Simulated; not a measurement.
Coulomb parameter of the 5f shell of the protactinium ion Pa+ in the model configuration [Rn] 5f0.5 6d1.5 7s2, as a second difference U = [E(n + 0.5) + E(n - 0.5) - 2 E(n)] / (0.5)^2 with all orbitals relaxed. "Bare": the charge of the atom changes with n. "Screened": the 6d shell takes up the change at fixed total charge, which measures U(5f,5f) + U(6d,6d) - 2 U(5f,6d). All-electron calculation, scalar-relativistic Kohn-Sham, SCAN, spin-unpolarised, spherical densities, finite nucleus; meta-GGA in the generalised Kohn-Sham scheme; Fermi nuclear charge, rms radius 5.6995 fm. Program: a radial shooting solver on a logarithmic mesh with Libxc functionals.

| case | configuration | E - E(n) (eV) |
|---|---|---|
| start | [Rn] 5f0.5 6d1.5 7s2 | 0.000 |
| bare +0.5 | [Rn] 5f1 6d1.5 7s2 | -5.627 |
| bare -0.5 | [Rn] 6d1.5 7s2 | 8.559 |
| screened +0.5 | [Rn] 5f1 6d1 7s2 | -1.643 |
| screened -0.5 | [Rn] 6d2 7s2 | 2.223 |

U(bare) = 11.729 eV, U(screened by 6d) = 2.319 eV, against the Slater integral F0(5f,5f) = 17.469 eV with frozen orbitals.

Run times: 5 timed runs behind this took 0.19 to 0.5 s of wall time each (median 0.21 s), on one thread (processor not recorded).
